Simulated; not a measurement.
Q: Isoelectronic series with 9 electrons, each ion in its NIST ground configuration. Calculated with a radial shooting solver on a logarithmic mesh with Libxc functionals: scalar-relativistic Kohn-Sham, PBEsol, spin-polarised, spherical densities, point nucleus; open shells are filled with parallel spins first (spin-orbit coupling, left out, can overturn this in heavy ions). Total energies (hartree) and orbital eigenvalues (eV):

| ion | configuration | E (hartree) | 2p down | 2p up | 2s down | 2s up |
|---|---|---|---|---|---|---|
| F | [He] 2s2 2p5 | -99.46304 | -10.1575 | -11.7997 | -28.7948 | -30.4862 |
| Si5+ | [He] 2s2 2p5 | -279.40246 | -185.8799 | -189.4937 | -228.3862 | -231.6042 |
| K10+ | [He] 2s2 2p5 | -554.38442 | -534.7970 | -540.3656 | -602.9790 | -607.7399 |
| Cr15+ | [He] 2s2 2p5 | -925.34959 | -1055.832 | -1063.356 | -1152.686 | -1158.996 |
| Cu20+ | [He] 2s2 2p5 | -1393.70251 | -1749.937 | -1759.425 | -1880.463 | -1888.338 |
| Se25+ | [He] 2s2 2p5 | -1961.26433 | -2618.686 | -2630.148 | -2790.554 | -2800.015 |
| Ru35+ | [He] 2s2 2p5 | -3403.55059 | -4888.692 | -4904.145 | -5180.852 | -5193.573 |
| In40+ | [He] 2s2 2p5 | -4284.31615 | -6295.309 | -6312.785 | -6676.114 | -6690.523 |
| Xe45+ | [He] 2s2 2p5 | -5276.51037 | -7887.292 | -7906.813 | -8384.215 | -8400.357 |
| Pr50+ | [He] 2s2 2p5 | -6384.7737 | -9668.411 | -9690.001 | -10317.20 | -10335.13 |
| Gd55+ | [He] 2s2 2p5 | -7614.6036 | -11642.89 | -11666.58 | -12489.59 | -12509.37 |
| Tm60+ | [He] 2s2 2p5 | -8972.5299 | -13815.45 | -13841.26 | -14918.89 | -14940.59 |
| Au70+ | [He] 2s2 2p5 | -12105.4445 | -18776.14 | -18806.31 | -20638.15 | -20663.94 |
| Po75+ | [He] 2s2 2p5 | -13901.2330 | -21576.31 | -21608.72 | -23986.44 | -24014.42 |
| Ac80+ | [He] 2s2 2p5 | -15867.8030 | -24598.68 | -24633.38 | -27711.81 | -27742.11 |
| Pu85+ | [He] 2s2 2p5 | -18022.8581 | -27850.74 | -27887.78 | -31866.17 | -31898.92 |

Estimate the row of W65+ ([He] 2s2 2p5).

A: E (hartree) -10466.3490; 2p down -16191.29; 2p up -16219.26; 2s down -17626.39; 2s up -17650.09.

Run times: 17 timed runs behind this needed 0.05 to 0.06 s of wall time each (median 0.06 s), on one thread (processor not recorded).
